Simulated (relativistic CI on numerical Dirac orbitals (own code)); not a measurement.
**Calculated levels, Mt80+**

Computed by Dirac-Coulomb-Breit CI, KLI orbitals optimised for each configuration, model QED (radiative potential, 1s self-energy scaled to tabulated hydrogen-like ionisation energies), unscaled Slater integrals (own radial code, finite nucleus).

CI space (outside the closed core [Ar]): 3d10 4s, 3d10 4p, 3d10 4d, 3d10 4f, 3d10 5s, 3d10 5p, 3d10 5d, 3d10 5f, 3d9 4s2, 3d10 5g, 3d9 4p2, 3d8 4s 4p2, 3d10 6s, 3d9 4p 4d, 3d9 4s 4p, 3d10 6p, 3d8 4s 4d2, 3d9 4p 4f, 3d10 6d, 3d10 6f, 3d9 4d2, 3d8 4s 4f2, 3d9 4s 4d, 3d9 4d 4f, 3d10 7s, 3d9 4f2, 3d9 4s 4f, 3d10 8s, 3d8 4s2 4p, 3d8 4s2 4d, 3d9 4s 5s, 3d8 4s2 4f, 3d9 4s 5p, 3d8 4s 4p 4d, 3d9 4s 5d, 3d8 4s 4p 4f. Levels of other configurations are missing.

The lowest level is 3d10 4s 2S_1/2, with 100 % of that term; Hund's rules for 3d10 4s give 2S with J = 1/2, in agreement.

| No. | Configuration | Term | J | E (10³ cm⁻¹) | % | Next component (%) | Landé g |
| --- | --- | --- | --- | --- | --- | --- | --- |
| 1 | 3d10 4s | 2S | 1/2 | 0.0 | 100 |  | 1.981 |
| 2 | 3d10 4p | 2P° | 1/2 | 1625.1 | 100 |  | 0.645 |
| 3 | 3d10 4p | 2P° | 3/2 | 8359.7 | 100 |  | 1.319 |
| 4 | 3d10 4d | 2D | 3/2 | 10572.5 | 100 |  | 0.785 |
| 5 | 3d10 4d | 2D | 5/2 | 11816.2 | 100 |  | 1.187 |
| 6 | 3d10 4f | 2F° | 5/2 | 14066.2 | 100 |  | 0.844 |
| 7 | 3d10 4f | 2F° | 7/2 | 14464.3 | 100 |  | 1.131 |
| 8 | 3d10 5s | 2S | 1/2 | 24324.8 | 100 |  | 1.990 |
| 9 | 3d10 5p | 2P° | 1/2 | 25112.0 | 100 |  | 0.653 |
| 10 | 3d10 5p | 2P° | 3/2 | 28327.3 | 100 |  | 1.325 |
| 11 | 3d10 5d | 2D | 3/2 | 29402.5 | 100 |  | 0.791 |
| 12 | 3d10 5d | 2D | 5/2 | 30018.3 | 100 |  | 1.192 |
| 13 | 3d9 4s2 | 2D | 5/2 | 30280.4 | 100 |  | 1.173 |
| 14 | 3d10 5f | 2F° | 5/2 | 31031.8 | 100 |  | 0.849 |
| 15 | 3d10 5f | 2F° | 7/2 | 31250.6 | 100 |  | 1.135 |
| 16 | 3d9 4s 4p | 4D° | 5/2 | 31696.4 | 29 | 28 4P° | 1.245 |
| 17 | 3d9 4s 4p | 2F° | 7/2 | 31810.5 | 43 | 35 4F° | 1.215 |
| 18 | 3d10 5g | 2G | 7/2 | 31812.3 | 100 |  | 0.881 |
| 19 | 3d9 4s 4p | 2F° | 5/2 | 31823.5 | 37 | 28 2D° | 1.121 |
| 20 | 3d9 4s 4p | 2P° | 3/2 | 31836.0 | 39 | 31 2D° | 1.118 |
| 21 | 3d10 5g | 2G | 9/2 | 31914.4 | 100 |  | 1.104 |
| 22 | 3d9 4p2 | 2D | 5/2 | 33496.7 | 37 | 18 4D | 1.174 |
| 23 | 3d9 4s2 | 2D | 3/2 | 33645.6 | 100 |  | 0.770 |
| 24 | 3d9 4s 4p | 4F° | 3/2 | 35064.6 | 64 | 17 2D° | 0.608 |
| 25 | 3d9 4s 4p | 2F° | 5/2 | 35177.9 | 40 | 34 4F° | 0.989 |
| 26 | 3d9 4s 4p | 2P° | 3/2 | 35211.8 | 29 | 27 2D° | 1.079 |
| 27 | 3d9 4s 4p | 4D° | 1/2 | 35224.2 | 52 | 42 2P° | 0.406 |
| 28 | 3d10 6s | 2S | 1/2 | 36513.5 | 100 |  | 1.994 |
| 29 | 3d9 4p2 | 2D | 3/2 | 36878.6 | 43 | 32 4F | 0.769 |
| 30 | 3d10 6p | 2P° | 1/2 | 36952.0 | 100 |  | 0.658 |
| 31 | 3d9 4s 4p | 4F° | 9/2 | 38452.5 | 100 |  | 1.311 |
| 32 | 3d9 4s 4p | 2D° | 5/2 | 38513.6 | 42 | 33 4P° | 1.307 |
| 33 | 3d9 4s 4p | 2D° | 3/2 | 38519.1 | 35 | 34 2P° | 1.219 |
| 34 | 3d9 4s 4p | 4D° | 7/2 | 38525.0 | 57 | 31 2F° | 1.295 |
| 35 | 3d9 4s 4p | 2P° | 1/2 | 38534.4 | 80 | 10 4P° | 0.772 |
| 36 | 3d9 4s 4p | 2F° | 7/2 | 38712.7 | 72 | 14 4F° | 1.172 |
| 37 | 3d9 4s 4p | 2P° | 3/2 | 38723.2 | 48 | 28 3d10 6p 2P° | 1.222 |
| 38 | 3d10 6p | 2P° | 3/2 | 38739.2 | 72 | 19 3d9 4s 4p 2P° | 1.292 |
| 39 | 3d9 4s 4p | 2D° | 5/2 | 38754.8 | 64 | 20 2F° | 1.143 |
| 40 | 3d10 6d | 2D | 3/2 | 39335.9 | 100 |  | 0.794 |
| 41 | 3d10 6d | 2D | 5/2 | 39685.9 | 100 |  | 1.195 |
| 42 | 3d9 4p2 | 4D | 7/2 | 40151.6 | 49 | 35 4F | 1.292 |
| 43 | 3d9 4p2 | 2G | 9/2 | 40170.0 | 63 | 32 4F | 1.160 |
| 44 | 3d9 4p2 | 2P | 3/2 | 40188.1 | 43 | 21 4P | 1.265 |
| 45 | 3d9 4p2 | 2F | 5/2 | 40196.1 | 41 | 32 2D | 1.078 |

Energies count from the lowest computed level; ° marks odd parity.

The mean weight of the leading LS term, summed over parents, in these 45 levels is 75 %, and that of the leading jj configuration (from the same eigenvectors) 98 %, so jj coupling describes them better and the LS labels are nominal.

At this charge energies of transitions that change n are usually good to better than 1 %, and those within a shell (Δn = 0) to a few per cent.

LS names give the leading component of a level, which can be under half, so a name can repeat, a term be missing and a line seem to break the LS rules.

Time and hardware: the run behind this needed 7.4 s of wall time on one thread (processor not recorded).
